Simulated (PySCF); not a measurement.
The aim was a calculation of C6H14AlO2, charge +1, singlet, at a GFN2-xTB geometry (such geometries of metal compounds can be far from the true shape) with PySCF with WB97X/STO-3G.

The PySCF input:
```python
from pyscf import gto, scf, dft

mol = gto.M(
    atom='''
Al    0.07185247    1.05234477    0.25790052
O    -0.22323316    0.55380711    3.28662855
C    -1.92955031   -0.92196183    4.77476924
C    -1.62835555   -3.68668573    4.09995356
C    -4.59466207    0.03553961    4.35535874
H    -1.32144857   -0.57471409    6.72594765
H    -2.04626319   -3.91196629    2.08166971
H    -2.92308094   -4.86092771    5.17754713
H     0.29537447   -4.31644385    4.45350847
H    -4.76082873    2.00041184    4.93674606
H    -5.01250440   -0.09015968    2.32467796
H    -5.96830129   -1.09094328    5.38584798
O     0.39561248    1.97084472   -2.66790637
C     1.94448636    1.14071377   -4.72115920
C     1.27012633   -1.55990708   -5.38574801
C     4.69588172    1.44691424   -3.99205041
H     1.44757575    2.42196140   -6.27323855
H     1.59204212   -2.74051427   -3.71200828
H     2.43678109   -2.26137571   -6.92302627
H    -0.70641464   -1.70361314   -5.92885755
H     5.13087381    3.41923466   -3.60854094
H     5.03011503    0.34808307   -2.26146810
H     5.94540408    0.75559272   -5.46803311
''',
    basis='sto-3g',
    charge=1,
    verbose=4,
)

mf = dft.RKS(mol)
mf.xc = 'wb97x'
mf.kernel()
```

Output, abridged:

```
cycle= 29 E= -610.729928723145  delta_E= 4.78  |g|= 1.26  |ddm|= 3.02
  HOMO = -0.2367705097613  LUMO = -0.228477343239086  gap/eV = 0.22567
cycle= 30 E= -617.009156736889  delta_E= -6.28  |g|= 0.823  |ddm|= 4.84
  HOMO = -0.215625284715925  LUMO = -0.179755011835714  gap/eV = 0.97608
cycle= 31 E= -615.998587553381  delta_E= 1.01  |g|= 1.13  |ddm|= 3.56
  HOMO = -0.203246143246828  LUMO = -0.183980286186214  gap/eV = 0.52425
cycle= 32 E= -616.379847448153  delta_E= -0.381  |g|= 1.25  |ddm|= 0.821
  HOMO = -0.207437792806465  LUMO = -0.176511816764002  gap/eV = 0.84154
cycle= 33 E= -616.843008729153  delta_E= -0.463  |g|= 1.09  |ddm|= 0.865
  HOMO = -0.21359445217762  LUMO = -0.192612791085293  gap/eV = 0.57094
cycle= 34 E= -613.481720076228  delta_E= 3.36  |g|= 1.87  |ddm|=  2.9
  HOMO = -0.19555733421325  LUMO = -0.192268804888453  gap/eV = 0.08949
cycle= 35 E= -615.397044527049  delta_E= -1.92  |g|= 1.64  |ddm|= 2.83
  HOMO = -0.188705619176517  LUMO = -0.137529391487914  gap/eV = 1.39258
cycle= 36 E= -616.227459358999  delta_E= -0.83  |g|=  1.4  |ddm|= 2.71
  HOMO = -0.188251107377503  LUMO = -0.133727603311569  gap/eV = 1.48366
cycle= 37 E= -616.240706294039  delta_E= -0.0132  |g|= 1.39  |ddm|= 0.0375
  HOMO = -0.185598513989703  LUMO = -0.133823241685233  gap/eV = 1.40888
cycle= 38 E= -616.678103164157  delta_E= -0.437  |g|= 1.19  |ddm|= 0.559
  HOMO = -0.185973637027297  LUMO = -0.169602103532057  gap/eV = 0.44549
cycle= 39 E= -606.020113086236  delta_E= 10.7  |g|= 2.31  |ddm|= 5.75
  HOMO = -0.239115853760911  LUMO = -0.211029762237389  gap/eV = 0.76426
cycle= 40 E= -615.945296912668  delta_E= -9.93  |g|= 1.09  |ddm|= 5.73
  HOMO = -0.14141308292298  LUMO = -0.114709190047436  gap/eV = 0.72665
cycle= 41 E= -614.166082184144  delta_E= 1.78  |g|= 2.24  |ddm|= 4.44
  HOMO = -0.147479405695935  LUMO = -0.10914522537991  gap/eV = 1.04313
cycle= 42 E= -614.470809853543  delta_E= -0.305  |g|= 2.11  |ddm|= 0.253
  HOMO = -0.145898883846661  LUMO = -0.109180717773279  gap/eV = 0.99915
cycle= 43 E= -610.568889874172  delta_E=  3.9  |g|=  1.5  |ddm|= 2.84
  HOMO = -0.224591373741951  LUMO = -0.17747447713945  gap/eV = 1.28212
cycle= 44 E= -616.509855536989  delta_E= -5.94  |g|= 1.35  |ddm|= 3.16
  HOMO = -0.222054408088522  LUMO = -0.173506429740674  gap/eV = 1.32106
cycle= 45 E= -616.386421448807  delta_E= 0.123  |g|= 1.41  |ddm|= 0.172
  HOMO = -0.188564526133499  LUMO = -0.171396408787678  gap/eV = 0.46717
cycle= 46 E= -613.950656985668  delta_E= 2.44  |g|= 2.55  |ddm|= 1.87
  HOMO = -0.183408177397772  LUMO = -0.158029626421426  gap/eV = 0.69059
cycle= 47 E= -614.351831624791  delta_E= -0.401  |g|= 2.44  |ddm|=  0.4
  HOMO = -0.222904433367636  LUMO = -0.213047095084857  gap/eV = 0.26823
cycle= 48 E= -605.602192293116  delta_E= 8.75  |g|= 2.45  |ddm|= 5.64
  HOMO = -0.261686539030427  LUMO = -0.257417085787795  gap/eV = 0.11618
cycle= 49 E= -616.558483596274  delta_E=  -11  |g|= 0.754  |ddm|= 4.95
  HOMO = -0.152948672238428  LUMO = -0.117346166611725  gap/eV = 0.96879
cycle= 50 E= -610.781460010819  delta_E= 5.78  |g|= 1.59  |ddm|= 4.92
SCF not converged.
SCF energy = -610.781460010819
```

Q: Diagnose this run.

A: Coordinates in bohr were typed where the program reads ångström. The run doesn't converge: `SCF not converged.`. Mend: convert the coordinates to ångström or declare the unit.
```diff
     atom='''
-Al    0.07185247    1.05234477    0.25790052
-O    -0.22323316    0.55380711    3.28662855
-C    -1.92955031   -0.92196183    4.77476924
-C    -1.62835555   -3.68668573    4.09995356
-C    -4.59466207    0.03553961    4.35535874
-H    -1.32144857   -0.57471409    6.72594765
-H    -2.04626319   -3.91196629    2.08166971
-H    -2.92308094   -4.86092771    5.17754713
-H     0.29537447   -4.31644385    4.45350847
-H    -4.76082873    2.00041184    4.93674606
-H    -5.01250440   -0.09015968    2.32467796
-H    -5.96830129   -1.09094328    5.38584798
-O     0.39561248    1.97084472   -2.66790637
-C     1.94448636    1.14071377   -4.72115920
-C     1.27012633   -1.55990708   -5.38574801
-C     4.69588172    1.44691424   -3.99205041
-H     1.44757575    2.42196140   -6.27323855
-H     1.59204212   -2.74051427   -3.71200828
-H     2.43678109   -2.26137571   -6.92302627
-H    -0.70641464   -1.70361314   -5.92885755
-H     5.13087381    3.41923466   -3.60854094
-H     5.03011503    0.34808307   -2.26146810
-H     5.94540408    0.75559272   -5.46803311
+Al    0.03802269    0.55687687    0.13647508
+O    -0.11812990    0.29306210    1.73920893
+C    -1.02107405   -0.48788119    2.52669907
+C    -0.86168865   -1.95091007    2.16960199
+C    -2.43139046    0.01880675    2.30475659
+H    -0.69928047   -0.30412560    3.55921822
+H    -1.08283585   -2.07012341    1.10157217
+H    -1.54682782   -2.57229217    2.73983995
+H     0.15630544   -2.28416372    2.35669519
+H    -2.51932207    1.05857236    2.61241351
+H    -2.65250310   -0.04771045    1.23016660
+H    -3.15828903   -0.57730232    2.85006801
+O     0.20934911    1.04292611   -1.41179525
+C     1.02897787    0.60363973   -2.49832986
+C     0.67212191   -0.82546728   -2.85001511
+C     2.48495359    0.76567404   -2.11250210
+H     0.76602410    1.28164678   -3.31965488
+H     0.84247241   -1.45021770   -1.96431019
+H     1.28948902   -1.19666849   -3.66350773
+H    -0.37381853   -0.90151325   -3.13741630
+H     2.71514149    1.80938106   -1.90955763
+H     2.66182224    0.18419763   -1.19671738
+H     3.14617235    0.39984245   -2.89355851
 ''',
```
The mended run converges to -621.96145 Eh.
